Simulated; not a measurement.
Results of a calculation; reference values are marked as such.
Fr3+, configuration [Xe] 4f14 5d8 6s2 6p4 7p2 (not the ground configuration).

Level of theory: scalar-relativistic Kohn-Sham, r2SCAN, spin-unpolarised, spherical densities, finite nucleus; meta-GGA in the generalised Kohn-Sham scheme; Fermi nuclear charge, rms radius 5.6951 fm (a radial shooting solver on a logarithmic mesh with Libxc functionals).

Energy parts (eV):
part                       energy
total                  -659690.93
kinetic                 758943.34
electron-nucleus      -1652170.52
Hartree                 245125.45
exchange-correlation    -11589.20

Orbitals (lengths in bohr, moments of r in powers of bohr; r(90%) holds 90 % of the orbital's charge):
| orbital | occ. | eigenvalue (eV) | <r^4> | <r> | r(90%) |
|---|---|---|---|---|---|
| 1s | 2 | -101484.8 | 2.627e-07 | 0.01480 | 0.0273 |
| 2s | 2 | -18646.20 | 0.00003692 | 0.06221 | 0.0970 |
| 2p | 6 | -15773.74 | 0.00003198 | 0.05719 | 0.0935 |
| 3s | 2 | -4655.225 | 0.001307 | 0.1603 | 0.235 |
| 3p | 6 | -3842.432 | 0.001505 | 0.1634 | 0.244 |
| 3d | 10 | -3073.232 | 0.001160 | 0.1484 | 0.230 |
| 4s | 2 | -1176.209 | 0.02736 | 0.3500 | 0.501 |
| 4p | 6 | -909.0523 | 0.03716 | 0.3746 | 0.541 |
| 4d | 10 | -617.7267 | 0.04813 | 0.3910 | 0.579 |
| 4f | 14 | -302.0279 | 0.06345 | 0.3965 | 0.620 |
| 5s | 2 | -278.3809 | 0.5463 | 0.7468 | 1.06 |
| 5p | 6 | -198.4284 | 0.8907 | 0.8379 | 1.19 |
| 5d | 8 | -108.3273 | 1.954 | 0.9991 | 1.46 |
| 6s | 2 | -69.6142 | 11.75 | 1.615 | 2.27 |
| 6p | 4 | -48.5477 | 22.85 | 1.896 | 2.68 |
| 7p | 2 | -18.4287 | 437.1 | 4.056 | 5.59 |

The highest occupied level is 7p at -18.429 eV. Summed over all electrons, <r^2> = 79.17 bohr^2, which gives a Langevin (diamagnetic) susceptibility term of -62.7 x 10^-6 cm^3/mol.

Time and hardware: the calculation behind this took 0.11 s on one thread (processor not recorded).
